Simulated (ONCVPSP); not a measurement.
## Pseudopotentials across the periodic table

Generated with ld1.x 7.5 (TM, RRKJ, ultrasoft, PAW), atompaw 4.2 or ONCVPSP 4.0.1. The cutoff is in Ry: for ld1.x and atompaw files where the sum of valence levels is converged to 10 mRy in a Bessel basis, for ONCV files where the hardest occupied wave has 1 mHa per electron of residual kinetic energy. The error is the largest all-electron minus pseudo excitation energy over each file’s own test configurations (ionisations up to +4, promotions, holes and added fractions of an electron), all of which were solved. The labels leave out finer settings (local radius, basis sizes, second energies), which also bear on the numbers. Spin-polarised tests are not counted. The rows are a selection from randomly drawn settings: files with unsolved tests, undetermined cutoffs or missed reference levels are left out.

A true bound ghost makes a file unfit for plane-wave use even where its test errors are small: the radial tests pick states by their node count and pass the ghost by.

| element | potential | cutoff (Ry) | largest error (meV) | bound ghosts |
| --- | --- | --- | --- | --- |
| Mg | ONCV, PBE, scalar-relativistic, rc 1.25/1.35/1.10 (spd), local smoothed, core correction yes, reference 2s2 2p6 3s1.5 3p0.5, qcut 7.6/9.6/9.5, projectors 2/2/2 | 75 | -3.3 | none |
| Zr | ONCV, PBEsol, scalar-relativistic, rc 1.90/2.00/1.98 (spd), local smoothed, core correction yes, reference 4s2 4p6 4d2 5s2, qcut 5/6.8/6.8, projectors 3/3/2 | 31 | -8.7 | none |
| Ba | ONCV, PBE, scalar-relativistic, rc 3.15/2.45/2.55 (spd), local smoothed, core correction no, reference 5s2 5p6 6s2, qcut 4.6/6.2/4, projectors 2/2/2 | 21 | -2.7 | none |
| Ir | ONCV, PBE, scalar-relativistic, rc 1.45/1.65/2.25 (spd), local smoothed, core correction no, reference 5s2 5p6 5d7 6s2, qcut 8.2/7/5.6, projectors 2/1/2 | 51 | -187 | none |
| Pt | ONCV, PBEsol, scalar-relativistic, rc 1.50/1.70/1.40/0.55 (spdf), local f, core correction yes, reference 4f14 5s2 5p6 5d9, qcut 6.1/6.7/7.9/25.5, projectors 3/3/3/0 | 1071 | -297 | s, p, d |
| Pb | ONCV, LDA (Perdew-Zunger), scalar-relativistic, rc 1.50/1.35/1.30 (spd), local d, core correction yes, reference 5s2 5p6 5d10 6s2 6p2, qcut 7.5/10.3/6.5, projectors 2/2/0 | 73 | -27 | none |
| Po | ONCV, LDA (Perdew-Wang 92), non-relativistic, rc 1.30/1.65/1.10 (spd), local smoothed, core correction no, reference 5s2 5p6 5d10 6s2 6p4, qcut 4.3/9.5/9.8, projectors 2/2/2 | 147 | -0.8 | s |

Q: Fill in the row for La: ONCV, PBEsol, scalar-relativistic, rc 2.90/1.90/3.80/3.95 (spdf), local smoothed, core correction no, reference 5s2 5p6 5d1 6s1, qcut 4.7/4/3.3/3.1, projectors 2/2/2/1.

A: cutoff 83 Ry, largest error +44 meV, bound ghosts: none.

Q: Fill in the row for Hg: ONCV, PBEsol, scalar-relativistic, rc 1.65/1.70/1.50/1.85 (spdf), local smoothed, core correction no, reference 5s2 5p6 5d10 6s2, qcut 9.6/10.1/6.7/6.8, projectors 2/2/3/2.

A: cutoff 56 Ry, largest error -370 meV, bound ghosts: none.

Q: Fill in the row for Zr: ONCV, LDA (Perdew-Wang 92), non-relativistic, rc 1.65/1.75/2.00 (spd), local smoothed, core correction no, reference 4s2 4p6 4d2 5s2, qcut 7.8/9.3/4.7, projectors 2/2/2.

A: cutoff 48 Ry, largest error +7.2 meV, bound ghosts: none.

Timing: 10 timed runs behind this needed 2.5 to 7.1 s of wall time each (median 4.7 s), on one thread (processor not recorded).
